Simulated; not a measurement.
Q: Coulomb parameter of the 4f shell of the dysprosium ion Dy+ in the model configuration [Xe] 4f10 6s1, as a second difference U = [E(n + 0.25) + E(n - 0.25) - 2 E(n)] / (0.25)^2 with all orbitals relaxed. "Bare": the charge of the atom changes with n. "Screened": the 6s shell takes up the change at fixed total charge, which measures U(4f,4f) + U(6s,6s) - 2 U(4f,6s). All-electron calculation, scalar-relativistic Kohn-Sham, r2SCAN, spin-unpolarised, spherical densities, finite nucleus; meta-GGA in the generalised Kohn-Sham scheme; Fermi nuclear charge, rms radius 5.2218 fm. Program: a radial shooting solver on a logarithmic mesh with Libxc functionals. Estimate both.

A: U(bare) = 14.574 eV, U(screened by 6s) = 5.727 eV, against the Slater integral F0(4f,4f) = 29.675 eV with frozen orbitals.

Timing: 5 timed runs behind this took 0.17 to 0.2 s of wall time each (median 0.19 s), on one thread (processor not recorded).
